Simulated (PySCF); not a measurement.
## [Ra(SH)3]−: from a saddle point downhill

PySCF 2.14.0, RKS PBE0, Ra CRENBL with ECP78, S def2-SVP, H def2-SVP; non-relativistic Hamiltonian with scalar-relativistic core potentials where named; density fitting; no spin-orbit coupling. Relaxed within the symmetry of its start, the geometry (C3v) is

```xyz
7

Ra    0.0000    0.0000   -0.1639
S     3.0378    0.0000    0.3330
H     3.0012    0.0000    1.6856
S    -1.5189    2.6308    0.3330
H    -1.5006    2.5992    1.6856
S    -1.5189   -2.6308    0.3330
H    -1.5006   -2.5991    1.6856
```

and its lowest harmonic modes are -187, -165, -165, 27, 44, 44 cm⁻¹ (negative: unstable). It was moved along the lowest mode and relaxed again, within the group C3 that the move left.

(1) Where does it end, and how much lower?

(2) How do the contacts change?

(3) Is the end a minimum?

State: singlet.

Results:

(1) In C3h, 0.240 eV lower, after 27 steps:
```xyz
7

Ra    0.0000    0.0000    0.8429
S     3.0246    0.5047    0.8317
H     3.3394   -0.8123    0.8513
S    -1.9494    2.3670    0.8317
H    -0.9663    3.2981    0.8513
S    -1.0752   -2.8717    0.8317
H    -2.3731   -2.4859    0.8513
```

(2) 
```json
{"contact": "Ra1–S2 (SH)", "saddle (Å)": "3.078", "end (Å)": "3.066"}
{"contact": "Ra1–S4 (SH)", "saddle (Å)": "3.078", "end (Å)": "3.066"}
{"contact": "Ra1–S6 (SH)", "saddle (Å)": "3.078", "end (Å)": "3.066"}
```


(3) Yes, as far as the noise of the softest modes lets one tell (those above −25 cm⁻¹ count as noise); lowest modes 24, 42, 42, 139, 146, 146 cm⁻¹.

Timing: 4 timed runs behind this (inputs of 7 atoms) took 48 s to 2.2 min of wall time each, on 2 threads of AMD EPYC 7R43 (Zen 3). The hosts were shared with other jobs, which can slow a run.
